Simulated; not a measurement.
Q: These are the eigenvalues of the occupied orbitals of an atom or ion with whole-number occupations (hartree). Calculated with a radial shooting solver on a logarithmic mesh with Libxc functionals: scalar-relativistic Kohn-Sham, SCAN, spin-polarised, spherical densities, finite nucleus; meta-GGA in the generalised Kohn-Sham scheme; Fermi nuclear charge, rms radius of each element as measured or else 0.836 A^(1/3) + 0.57 fm.

| orbital | eigenvalue |
|---|---|
| 1s | -8191.421 |
| 2s | -1717.040 |
| 2p | -1234.721 |
| 3s | -467.4449 |
| 3p | -339.5567 |
| 3d | -270.4854 |
| 4s | -138.0870 |
| 4p | -96.79949 |
| 4d | -70.48700 |
| 4f | -47.23417 |
| 5s | -38.23100 |
| 5p | -24.35641 |
| 5d | -14.53468 |
| 6s | -8.11452 |
| 5f | -5.72055 |
| 6p | -4.12541 |
| 6d | -1.33834 |
| 7s | -1.02070 |
| 7p | -0.27355 |

Which element is it, and in what charge state? The configuration may be excited. Open shells, if any, are filled with parallel spins first.

A: Z = 118, oganesson, charge 0: Og in [Rn] 5f14 6d10 7s2 7p6. The list shows which subshells hold electrons but not how many an open one holds; the 1s level, -8191.4 hartree, gives Z - s = 128.0 by -(Z - s)^2/2, which with screening and relativity narrows Z to a few neighbours, and the depths of the outer levels then fix element, charge and occupations together.

The run behind this took 0.28 s (wall time) on one thread (processor not recorded).
